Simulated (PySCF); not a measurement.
H3O3P, SMILES OP(O)O. Heavy atoms are numbered as in [P:1]([OH:2])([OH:3])[OH:4]. Hydrogens are named by the atom that carries them.

Geometry optimised at B3LYP-D3(BJ)/def2-SVP. Other conformers were not sampled.

Computed with r2SCAN/def2-TZVPD (PySCF).

Mulliken values depend strongly on the basis, most of all with diffuse functions as here. ESP charges are fitted to the potential on shells at 1.4 to 2.0 van der Waals radii. Atomic charges (e), one atom of each kind:

```tsv
atom	IAO	Mulliken	meta-Löwdin	ESP fit
P1	1.15	0.31	1.02	-0.10
O2 (OH)	-0.76	-0.41	-0.69	-0.35
H on O2	0.37	0.30	0.35	0.38
```
